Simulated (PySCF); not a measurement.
CH$_{3}$BO, charge +1, doublet, geometry from GFN2-xTB (a state made from the parent by changing its charge; the spin is typed, not shown lowest). Base run: B3LYP/STO-3G (PySCF).

Input for PySCF:
```python
from pyscf import gto, scf, dft

mol = gto.M(
    atom='''
B    -1.219616   -0.116777   -0.411831
H    -1.804596   -0.746424    0.417949
H    -1.501985    0.912460   -0.948607
H    -1.633522   -0.783471   -1.312797
O     1.233239    0.143631    0.447445
C     0.195379    0.008712    0.053841
''',
    basis='sto-3g',
    charge=1,
    spin=1,
    verbose=4,
)

mf = dft.UKS(mol)
mf.xc = 'b3lyp'
mf.kernel()
```

The base run was repeated with changes; each row names its change, and settings that it needs were set with it.

| change | ΔE vs base (mEh) | fitting functions |
|---|---|---|
| base | 0.000 | - |
| auxbasis = even-tempered beta=1.6 | -0.589 | 231 |
| auxbasis = even-tempered beta=2.0 | -0.647 | 162 |
| only_dfj = on; auxbasis = def2-universal-jfit | -1.408 | 180 |
| auxbasis = def2-universal-jkfit | -0.831 | 281 |
| exchange = seminumerical (SGX) (with mf = sgx.sgx_fit(mf, auxbasis='def2-universal-jfit'); with mf.with_df.dfj = True) | -1.406 | 180 |
| auxbasis = def2-tzvp-ri | -0.689 | 273 |
| auxbasis = def2-svp-ri | -9.953 | 186 |
| auxbasis = cc-pvtz-jkfit | -0.080 | 327 |
| auxbasis = cc-pvqz-jkfit | -0.080 | 471 |

A fitting set is made for a task (jfit for Coulomb, jkfit for Coulomb and exchange, ri for correlation) and for a family of orbital bases.

Open shells are given as the SCF converged; they aren't shown to be the lowest states, and a large step between rows can be another state.
